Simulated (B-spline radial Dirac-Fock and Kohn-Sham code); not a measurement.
# The Fm atom: differential elastic cross section for electrons at 79.3 eV

The computed values come from a radial B-spline solver: relativistic (Dirac) partial waves in the static field of the Dirac-Fock atom with Furness-McCarthy exchange, without polarisation or absorption potentials. Below a few hundred eV the neglected polarisation potential matters, most of all at small angles.

```csv
θ (°),dσ/dΩ (a₀²/sr),Sherman function
0,166,0.000
10,93.7,0.014
20,22.1,0.047
30,2.81,0.100
40,0.430,-0.477
50,0.489,-0.626
60,0.229,-0.671
70,0.0890,0.575
80,0.155,0.953
90,0.0854,0.990
100,0.0824,-0.848
110,0.577,-0.333
120,1.23,-0.165
130,1.14,-0.104
140,0.321,-0.071
150,0.115,0.165
160,1.66,0.007
170,4.15,-0.001
180,5.38,0.000
```

**Question.** What integrated cross sections go with this distribution?

**Answer.** The total elastic cross section is 36.4 a₀², the first transport cross section 9.28 a₀² and the second, weighted with (3/2) sin²θ, 7.50 a₀². The mean deflection is ⟨1 − cos θ⟩ = 0.255, and 13 % of the collisions scatter beyond 90°.

On this grid of angles the cross section has minima near 40°, 70°, 100°, 150°, from interference among the few low partial waves with large phase shifts.
